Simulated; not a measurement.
Consider the formal exchange of groups at a C–C bond: `C#CCC[SiH3]` + `O=CO` → `C#CC(=O)O` + `CC[SiH3]`.

Isolated molecules relaxed with PBE0-D4/def2-TZVP; ΔE leaves out vibrations. CCSD(T)/CBS is the MP2 limit (def2-TZVPP, def2-QZVPP) plus CCSD(T) − MP2 in def2-TZVPP, frozen cores. This one scheme is used for every species. Functionals use def2-TZVPP. Each species was taken in one conformer, which may not be the lowest.

```tsv
level	ΔE (kJ/mol)
r2SCAN	-1.1
PBE0	3.9
HF/def2-QZVPP	11.8
HF/CBS(def2)	11.9
```

(1) What does CCSD(T)/CBS give? (Best estimate.)

Largest T1 diagnostic among the species: 0.016.

Answers

(1) The calculation gave: +7.1 kJ/mol. The listed levels differ from it by -8.2, -3.2, 4.7, 4.8 kJ/mol.

In def2-TZVPP, CCSD(T) changes the Hartree–Fock value by −5.7 kJ/mol (the triples alone add −1.9 kJ/mol) and MP2 changes it by −5.5 kJ/mol. From PBE to PBE0 (25 % exact exchange), in def2-TZVPP and without D4, ΔE moves by +4.3 kJ/mol.

CCSD(T)/CBS has its own doubt, a few kJ/mol and more with outer-core shells, so smaller differences from it don't rank the levels.

Wall times of runs on species here (5 to 13 atoms): PBE0-D4/def2-TZVPP single point (4 runs), 1.6 to 2.8 s each on 2 to 4 threads; CCSD(T)/def2-QZVPP single point, 8 min on 2 threads. They ran on AMD EPYC or Arm Neoverse V2 (where recorded). Some hosts were shared, so the times are rough. The program was a development build.
